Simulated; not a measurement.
Species: the thorium ion Th28+. Configuration: [Kr] 4d10 4f14 5s2. Method: scalar-relativistic Kohn-Sham, BP86, spin-polarised, spherical densities, finite nucleus; Fermi nuclear charge, rms radius 5.7848 fm; computed with a radial shooting solver on a logarithmic mesh with Libxc functionals.

Unscreened Slater integrals over Kohn-Sham orbitals (eV). They are taken over the spin-up orbitals. Empty in this configuration: 5p.

\begin{tabular}{lr}
integral & value \\ \hline
F0(5s,5s) & 38.118 \\
F0(5s,4f) & 45.597 \\
G3(5s,4f) & 5.4391 \\
F0(5s,4d) & 45.439 \\
G2(5s,4d) & 5.4368 \\
F0(5s,4p) & 45.716 \\
G1(5s,4p) & 4.4574 \\
F0(5s,5p) & 36.577 \\
G1(5s,5p) & 24.511 \\
F0(4f,4f) & 69.333 \\
F2(4f,4f) & 36.011 \\
F4(4f,4f) & 23.314 \\
F6(4f,4f) & 16.996 \\
F0(4f,4d) & 67.755 \\
F2(4f,4d) & 33.833 \\
F4(4f,4d) & 21.968 \\
G1(4f,4d) & 36.890 \\
G3(4f,4d) & 24.642 \\
G5(4f,4d) & 17.862 \\
F0(4f,4p) & 68.805 \\
F2(4f,4p) & 34.871 \\
G2(4f,4p) & 29.157 \\
G4(4f,4p) & 20.904 \\
F0(4f,5p) & 42.911 \\
F2(4f,5p) & 14.419 \\
G2(4f,5p) & 4.5073 \\
G4(4f,5p) & 4.2196 \\
F0(4d,4d) & 67.198 \\
F2(4d,4d) & 34.323 \\
F4(4d,4d) & 23.203 \\
F0(4d,4p) & 68.131 \\
F2(4d,4p) & 35.036 \\
G1(4d,4p) & 44.110 \\
G3(4d,4p) & 27.964 \\
F0(4d,5p) & 42.774 \\
F2(4d,5p) & 14.691 \\
G1(4d,5p) & 4.1838 \\
G3(4d,5p) & 4.2827 \\
F0(4p,4p) & 69.238 \\
F2(4p,4p) & 36.174 \\
F0(4p,5p) & 43.022 \\
F2(4p,5p) & 14.386 \\
G0(4p,5p) & 3.1036 \\
G2(4p,5p) & 4.0600 \\
F0(5p,5p) & 35.281 \\
F2(5p,5p) & 19.013 \\
\end{tabular}

Cost: the calculation behind this needed 0.25 s of wall time on one thread (processor not recorded).
